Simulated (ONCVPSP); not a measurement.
## Pseudopotential generation for Cs (Z = 55): ONCV, PBEsol, scalar-relativistic.

```json
{"Element": "caesium (Cs)", "Generator": "ONCVPSP 4.0.1", "Type": "optimised norm-conserving Vanderbilt (ONCV)", "Functional": "PBEsol", "Relativity": "scalar-relativistic", "Frozen core": "[Xe]", "Valence charge": "1", "Reference configuration": "6s1", "Partial waves": "6s: rc 2.75 bohr, ncon 3, nbas 7, qcut 1.9 1/bohr, local; p scattering state at 0.13 Ha: rc 2.85 bohr, ncon 5, nbas 9, qcut 3.3 1/bohr, 2 projectors, debl 1.3 Ha; d scattering state at 0.43 Ha: rc 2.75 bohr, ncon 4, nbas 9, qcut 3.5 1/bohr, 3 projectors, debl 3 Ha", "Local potential": "the s channel", "Core correction": "none"}
```

All-electron outer shells of the reference configuration (PBEsol, scalar-relativistic, ld1.x):

```tsv
shell	level (eV)	outermost node (bohr)	outermost maximum (bohr)
6s	-2.08	2.11	4.80
```

**Question.** Does this generation succeed?

**Answer.** No. ONCVPSP 4.0.1 stopped with "ERROR pspot: first pseudo wave function has node, program will stop": the optimised pseudo-wave of the first projector has a node, so the radial equation cannot be inverted for a potential. It happened in the s channel.

Run time: the ONCVPSP run behind this lasted 0.47 s of wall time on one thread (processor not recorded).
